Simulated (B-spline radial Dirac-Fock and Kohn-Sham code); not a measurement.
## Core and valence levels of Mt⁸⁴⁺

System: the Mt⁸⁴⁺ ion, [Ar] 3d7 (predicted ground configuration); nuclear rms radius 6.0196 fm (A = 277).

Calculated with a radial atomic solver, using Dirac-Fock energy differences between relaxed states, corrected for Breit and QED terms. Correlation and solid-state effects are left out. Energies are counted from the vacuum level.

All terms are in eV, carry their sign (relaxation lowers the binding energy) and add up to the binding energy; ⟨r⟩ is the mean radius of the orbital in the initial state.

```
  subshell  −ε (Koopmans)  relaxation    Gaunt  retardation  self-energy  vacuum polarisation  binding energy  ⟨r⟩ (bohr)
    K (1s)       185878.6      -63.76  -974.92        92.84      -715.93               237.75        184454.6       0.010
   L1 (2s)        42940.3      -19.69  -133.57        11.19      -135.56                45.07         42707.7       0.042
L2 (2p1/2)        41942.4      -25.69  -218.14        15.17       -27.72                10.32               ?       0.033
L3 (2p3/2)        32557.4      -17.28  -120.84        31.63       -13.08                -0.99         32436.9       0.046
   M1 (3s)        16010.9       -3.03   -33.16         3.36       -33.62                11.55         15956.0       0.109
M2 (3p1/2)        15571.9       -3.97   -51.45         3.34        -8.21                 3.05         15514.7       0.101
M3 (3p3/2)        13147.6       -2.40   -28.80         8.10        -4.53                -0.26         13119.7       0.121
 M4,5 (3d)        12294.7       -3.27   -18.54         2.93         0.40                -0.28         12275.9       0.109
```

Q: Which binding energy belongs in the row of L2 (2p1/2)?

A: 41696.3 eV, the sum of the terms in that row (to rounding).

For the deepest level, K (1s), the Breit terms make up -0.478 % of the binding energy, QED -0.259 % and orbital relaxation -0.035 %.

Spin-orbit splittings: 2p 9259.4 eV, 3p 2395.0 eV.

Going to the tabulated ground configuration of the next ion removes an electron from M4,5 (3d), computed at 12275.9 eV. NIST lists 12100 ± 200 eV as the ionisation energy of this species (theoretical), -175.90 eV from the computed value, within the stated uncertainty.
